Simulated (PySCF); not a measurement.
**¹⁷O chemical shifts**

[PySCF 2.14: GFN2-xTB structure; GIAO PBE0/pcSseg-1 shieldings; in vacuum; averaged over atoms made equivalent by symmetry, fast rotation or ring inversion; non-relativistic; one conformer]

Shieldings were converted by a linear fit to measured shifts: ¹⁷O (scatter 10.7 ppm rms, 12.2 ppm with the 3 outliers that the fit left out vs liquid water, solution or neat liquid). A few per cent of atoms miss by over 2 rms, more outside the fitted compound classes.

Problem. Give the ¹⁷O shifts of `CCO[Si](O)(O)[C@H]1CCN1`, `C[SiH](C)[SiH2][C@@H](C=O)CF`, `O=C(O)[Si]1(O)SC=CS1`, `C[SiH](C)[Si@@H](C)[C@H](F)C=O`.

Solution. 
| compound | environment | δ (ppm) |
| --- | --- | --- |
| [CH3:1][CH2:2][O:3][Si:4]([OH:5])([OH:6])[C@H:7]1[CH2:8][CH2:9][NH:10]1 | O5: oxygen bonded to Si, H | 15.0 |
| [CH3:1][CH2:2][O:3][Si:4]([OH:5])([OH:6])[C@H:7]1[CH2:8][CH2:9][NH:10]1 | O3: oxygen bonded to C, Si | 13.6 |
| [CH3:1][CH2:2][O:3][Si:4]([OH:5])([OH:6])[C@H:7]1[CH2:8][CH2:9][NH:10]1 | O6: oxygen bonded to Si, H | -6.7 |
| C[SiH](C)[SiH2][C@@H](C=O)CF | aldehyde oxygen | 575.6 |
| [O:1]=[C:2]([OH:3])[Si:4]1([OH:5])[S:6][CH:7]=[CH:8][S:9]1 | O1: carbonyl oxygen | 425.0 |
| [O:1]=[C:2]([OH:3])[Si:4]1([OH:5])[S:6][CH:7]=[CH:8][S:9]1 | O3: acid hydroxyl oxygen | 171.9 |
| [O:1]=[C:2]([OH:3])[Si:4]1([OH:5])[S:6][CH:7]=[CH:8][S:9]1 | O5: oxygen bonded to Si, H | 27.8 |
| C[SiH](C)[Si@@H](C)[C@H](F)C=O | aldehyde oxygen | 566.1 |

In solution the two oxygens of a carboxylic acid give one averaged line by proton exchange, and hydrogen bonding shields acid and N–H amide carbonyl oxygens by tens of ppm; neither is in these numbers.

Time and hardware: 4 timed runs behind this (PBE0/pcSseg-1 NMR shielding; inputs of 13 to 23 atoms) took 73 s to 1.9 min of wall time each, on one thread of Arm Neoverse N1 or Intel Xeon at 2.7 GHz. The hosts were shared with other jobs.
